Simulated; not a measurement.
Someone proposes this structure and relaxes it. [Ga(Me)2]+, multiplicity 1.

```xyz
9

Ga    -0.0199     0.0257    -0.0129
C      1.5824     0.2085    -1.2946
H      2.2649    -0.6520    -1.1736
H      2.1047     1.1414    -1.0595
H      1.1865     0.2470    -2.2926
C     -1.5555    -0.2171     1.3003
H     -2.1139    -1.1467     1.0214
H     -2.2534     0.6379     1.1875
H     -1.1958    -0.2447     2.3241
```
Charge +1, spin multiplicity 1.

Task: What does the optimisation end at, by PBE0/def2-TZVP, unrestricted?

Result: After 6 energy evaluations the energy has fallen by 6.82 kcal/mol and the intended bonds are there, in a shape that is linear. The end point (D3d): not proven a minimum (small imaginary modes left: 23i cm⁻¹).

Final geometry:
Bond lengths (Å): Ga1–C2 1.907, Ga1–C6 1.907, C2–H3 1.093, C2–H4 1.093, C2–H5 1.093, C6–H7 1.093, C6–H8 1.093, C6–H9 1.093; angles (°): C2–Ga1–C6 179.9, Ga1–C2–H3 109.4, Ga1–C2–H4 109.5, Ga1–C2–H5 109.5, H3–C2–H4 109.5, H3–C2–H5 109.5, H4–C2–H5 109.5, Ga1–C6–H7 109.4, Ga1–C6–H8 109.5, Ga1–C6–H9 109.4, H7–C6–H8 109.5, H7–C6–H9 109.5, H8–C6–H9 109.5.

No other multiplicity that converged ends lower. At the end point <S²> = 0.00. Bonds are judged by distance (1.2 times the sum of covalent radii, 1.32 for bridging hydrogen, 1.5 where pieces are held stiffly; atoms across a flat four-ring of two O, N, S or halogen bridges, and doubly bridged s-block atoms, are not joined).
